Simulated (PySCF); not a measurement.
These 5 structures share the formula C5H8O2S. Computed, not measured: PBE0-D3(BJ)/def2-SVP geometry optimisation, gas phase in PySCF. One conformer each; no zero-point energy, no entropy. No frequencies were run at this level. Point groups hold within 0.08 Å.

**Question.** Rank from lowest to highest electronic energy at this level (kcal/mol).
A. `[CH3:1][O:2][C:3]1=[CH:4][CH2:5][CH2:6][S@@:7]1=[O:8]` with C1–O2–C3–C4 154°, C3–C4–C5–C6 18°, C4–C5–C6–S7 -30°, C5–C6–S7–O8 137°, O2–C3–S7–C6 170°
B. `[O:1]=[S:2]1(=[O:3])[CH:4]=[CH:5][CH2:6][CH2:7][CH2:8]1` with O1–S2–C4–C5 -132°, C4–C5–C6–C7 -12°, C5–C6–C7–C8 48°, C6–C7–C8–S2 -68°
C. `[CH2:1]=[CH:2]/[CH:3]=[CH:4]/[S:5]([CH3:6])(=[O:7])=[O:8]` with C1–C2–C3–C4 -179°, C3–C4–S5–C6 115°
D. `[CH2:1]=[C:2]=[CH:3][CH2:4][S:5]([CH3:6])(=[O:7])=[O:8]` with C2–C3–C4–S5 -116°, C3–C4–S5–C6 67°
E. `[CH3:1][C:2]#[C:3][CH2:4][S:5]([CH3:6])(=[O:7])=[O:8]` with C3–C4–S5–C6 60°

**Answer.** B (0.0), A (5.7), C (21.5), D (32.0), E (32.2).

As drawn, the lowest has a C=C bond outside aromatic rings, which the highest lacks; the highest has a C≡C bond, which the lowest lacks. Neighbours under 2.5 kcal/mol apart (C=C=CCS(C)(=O)=O and CC#CCS(C)(=O)=O) can change places with a better method, another conformer or zero-point energy.

```
            SMILES      E (Eh)  E rel (kcal/mol)  dipole (D)  point group       A, B, C (MHz)
   O=S1(=O)C=CCCC1  -743.00828               0.0        5.50           C1    3071, 1599, 1377
  COC1=CCC[S@@]1=O  -742.99923               5.7        2.65           C1    2640, 1723, 1124
C=C/C=C/S(C)(=O)=O  -742.97395              21.5        4.79           C1  4147, 838.7, 826.9
  C=C=CCS(C)(=O)=O  -742.95725              32.0        4.70           C1  3666, 956.5, 922.7
   CC#CCS(C)(=O)=O  -742.95689              32.2        4.96           C1  3793, 892.7, 868.7
```

**Question.** As an exercise, what shares would exp(−E/RT) give at 1000 K from these electronic energies alone (no entropy, no degeneracies)?

**Answer.** RT = 1.987 kcal/mol: O=S1(=O)C=CCCC1 94.6 %, COC1=CCC[S@@]1=O 5.4 %, C=C/C=C/S(C)(=O)=O under 0.1 %, C=C=CCS(C)(=O)=O under 0.1 %, CC#CCS(C)(=O)=O under 0.1 %.

Timing: 5 timed runs behind this (PBE0-D3(BJ)/def2-SVP geometry optimisation; inputs of 16 atoms) took 62 s to 2 min of wall time each (median 1.8 min), on one thread (processor not recorded).
